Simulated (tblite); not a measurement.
C7H11S (doublet state).
Geometry (GFN2-xTB, Å), atoms numbered from 1 in this order:
```xyz
19
C7H11S angstrom
C      3.004   -0.409   -0.382
S      2.148    0.804   -1.216
C      0.892    1.268    0.033
C     -0.305    0.364   -0.005
C     -1.564    0.478    0.880
C     -1.811   -0.726   -0.042
C     -1.255    0.128   -1.193
C     -0.364   -1.156    0.244
H      2.497   -0.972    0.376
H      3.823   -0.847   -0.915
H      0.598    2.290   -0.207
H      1.379    1.246    1.009
H     -1.438    0.271    1.941
H     -2.191    1.355    0.727
H     -2.689   -1.361   -0.063
H     -1.858    0.975   -1.515
H     -0.843   -0.404   -2.048
H      0.112   -1.794   -0.498
H     -0.144   -1.498    1.254
```

The geometry is computed with GFN2-xTB (gas phase). This method treats the open shell by occupation alone, without spin polarisation.

Masses are those of the commonest isotopes; rigid-rotor values at the optimised geometry. The values belong to one conformer with, in the numbering `[CH2:1][S:2][CH2:3][C@@:4]12[CH2:5][C@@H:6]([CH2:7]1)[CH2:8]2`, H–C1–S2–C3 27° and -179°, C1–S2–C3–C4 -84°, S2–C3–C4–C5 -179°.

Q: What are A, B and C (MHz)?

A: Ia = 130.63, Ib = 458.68, Ic = 481.65 u·Å²; 505379 MHz·u·Å²/I gives A = 3869, B = 1102, C = 1049 MHz.

Q: What kind of rotor is it?

A: A near-prolate asymmetric top. Ray's parameter κ = (2B − A − C)/(A − C) = -0.963; −1 is the prolate and +1 the oblate limit.

Q: Is it planar, by Δ = Ic − Ia − Ib?

A: Not planar: Δ = Ic − Ia − Ib = -107.66 u·Å². For a rigid frame Δ = −2 Σ m c², so Σ m c² = 53.83 u·Å² lies off the ab plane: 16.17 from hydrogen and 37.65 from heavier atoms. The atom farthest from that plane is 2.00 Å away.

Q: Estimate the classical rotational partition function at 10 K, 50 K and 298.15 K.

A: Point group C1, symmetry number σ = 1; q = (√π/σ)·√((kT/h)³/(ABC)), k/h = 20836.6 MHz/K: 2520 at 10 K, 28200 at 50 K, 410000 at 298.15 K.

For this open shell read J as N, the rotation without spin; fine and hyperfine splittings come on top. Its GFN2-xTB frequencies are all real (lowest 45 cm⁻¹). No vibrational averaging or centrifugal distortion is included, and the geometry carries the error of its method.

Time: 0.69 s of wall time. Hardware: an Arm Neoverse V2 with one thread, on a shared host. These figures are those of the optimisation.
